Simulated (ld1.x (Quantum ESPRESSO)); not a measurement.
Building the TM potential for argon (Ar) (LDA (PZ), non-relativistic).

Input for ld1.x (Quantum ESPRESSO) 7.5:

```
&input
   title='Ar', zed=18., rel=0, dft='PZ', iswitch=3,
   config='[Ar] 3d-2',
   nld=3, rlderiv=1.15, eminld=-4.0, emaxld=5.0, deld=0.02
 /
 &inputp
   pseudotype=2, tm=.true., lloc=0,
   nlcc=.false.,
   file_pseudopw='Ar.UPF', file_wfcaegen='ae.wfc', file_wfcncgen='nc.wfc', file_beta='beta', file_chi='chi'
 /
3
3P  2  1   6.00   0.00  1.00  1.00  0.0
3D  3  2  -2.00   0.20  1.05  1.05  0.0
3S  1  0   2.00   0.00  0.55  0.55  0.0
 &test
   configts(1)='3s2 3p6'
 /
```

Command:

```bash
ld1.x < Ar.in > Ar.out
```

Resulting log (shortened: banner, matrices, multipoles, cross overlaps and the repeated all-electron block are left out):

```
[... start of the log left out ...]

     ------------------- End of pseudopotential generation -------------------

     Computing logarithmic derivative in   1.15131
     Message from routine run_pseudo:
     Warning: convergence not achieved
     Computing logarithmic derivative in   1.15131
     Computing the partial wave expansion
       no projector for channel:   0
     R is outside the sphere for l=    1 j= 0.00
     R is outside the sphere for l=    2 j= 0.00

     ---------------------- Testing the pseudopotential ----------------------

     Ar

     atomic number is 18.00   valence charge is  8.00
     dft =PZ   lsd =0 sic =0 latt =0  beta=0.20 tr2=1.0E-14
     mesh =1161 r(mesh) = 100.44680 xmin = -7.00 dx = 0.01250

     n l     nl             e AE (Ry)        e PS (Ry)    De AE-PS (Ry)
     1 0     3S   1( 2.00)       -1.76650       -0.00000       -1.76650  !
     2 1     3P   1( 6.00)       -0.76459       -8.57793        7.81334  !

     eps = 3.5E+01  iter =201

     Etot =   -1051.875592 Ry,    -525.937796 Ha,  -14311.496513 eV
     Etotps =   -78.301184 Ry,     -39.150592 Ha,   -1065.341886 eV

     Ekin =     -55.586722 Ry,     -27.793361 Ha,    -756.295877 eV
     Encl =     -44.272430 Ry,     -22.136215 Ha,    -602.357090 eV
     Ehrt =      29.226531 Ry,      14.613265 Ha,     397.647209 eV
     Ecxc =      -7.668564 Ry,      -3.834282 Ha,    -104.336123 eV
     Epseu=      -0.000000 Ry,      -0.000000 Ha,      -0.000004 eV

     ---------------------- End of pseudopotential test ----------------------
```

The run took about 1.2 s on one core of a shared server CPU.
